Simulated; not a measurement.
Reactions of `[OH][GeH2][SiH](O)O`.

Isolated molecules relaxed with PBE0-D4/def2-TZVP; ΔE leaves out vibrations. CCSD(T)/CBS adds triple-zeta CCSD(T) − MP2 to the extrapolated MP2 energy (def2 sets, frozen cores). This one scheme is used for every species. DFT in def2-TZVPP. Open shells (•) are unrestricted, without spin–orbit coupling. For Ge outer-core shells are correlated without core-valence functions, which leaves a few kJ/mol of doubt a bond. Scalar relativity is left out up to krypton. One conformer a species, not always the lowest.

```
                                                                                   reaction  ωB97X-V (kJ/mol)  PBE-D4 (kJ/mol)  B2PLYP (kJ/mol)  CCSD(T)/CBS(def2) (kJ/mol)
                                         `[OH][GeH2][SiH](O)O` → `[OH][GeH]([OH])[O][SiH3]`                 8               31                7                          10
`[OH][GeH2][SiH](O)O` + `[SiH3]N[SiH](Cl)Cl` → `O[SiH](O)N[SiH](Cl)Cl` + `[OH][GeH2][SiH3]`               -30              -30              -29                         -32
                                  `[OH][GeH2][SiH](O)O` + H–F → `[OH][GeH2][SiH](O)F` + H₂O               -35              -32              -35                         -33
                                      `[OH][GeH2][SiH](O)O` → `[OH]`• + `O[SiH][GeH2][OH]`•               546              531              537                         556
                    `[OH][GeH2][SiH](O)O` + `C=CCCl` → `[OH][GeH2][CH2]Cl` + `C=C[SiH](O)O`               -13                0              -13                         -18
                                           `[OH][GeH2][SiH](O)O` → `[OH][GeH]` + `O[SiH2]O`               116              109               94                         107
                                `[OH][GeH2][SiH](O)O` + H₂S → `[OH][GeH2][SH]` + `O[SiH2]O`               -48              -40              -53                         -49
                          `[OH][GeH2][SiH](O)O` + `COCF` → `C[O][GeH2][OH]` + `O[SiH](O)CF`               -40              -25              -46                         -46
                    `[OH][GeH2][SiH](O)O` + `N[SiH3]` → `[OH][GeH2][NH][SiH3]` + `O[SiH2]O`               -21               -5              -25                         -26
                                            `[OH][GeH2][SiH](O)O` → `[GeH2]` + `O[SiH](O)O`                86               91               68                          75
```

Largest T1 diagnostic: 0.016, for `[OH][GeH]`.

Wall-clock times of runs on species here (2 to 12 atoms): PBE-D4/def2-TZVPP single point (24 runs), 0.2 to 6 s each on 2 to 4 threads, plus one NVIDIA H100 GPU for one of the runs; wB97X-V/def2-TZVPP single point (24 runs), 0.4 to 20 s each on 2 to 4 threads, plus one NVIDIA H100 GPU for one of the runs; PBE0-D4/def2-TZVP relaxation (24 runs), 0.6 to 71 s each on 2 to 4 threads, plus one NVIDIA H100 GPU for 4 of the runs; PBE0-D4/def2-TZVP vibrational analysis (18 runs), 0.8 s to 2.9 min each on 2 to 4 threads. They ran on various AMD EPYC and Arm Neoverse processors (where recorded). Some hosts and some GPUs were shared with other jobs. The program was a development build.
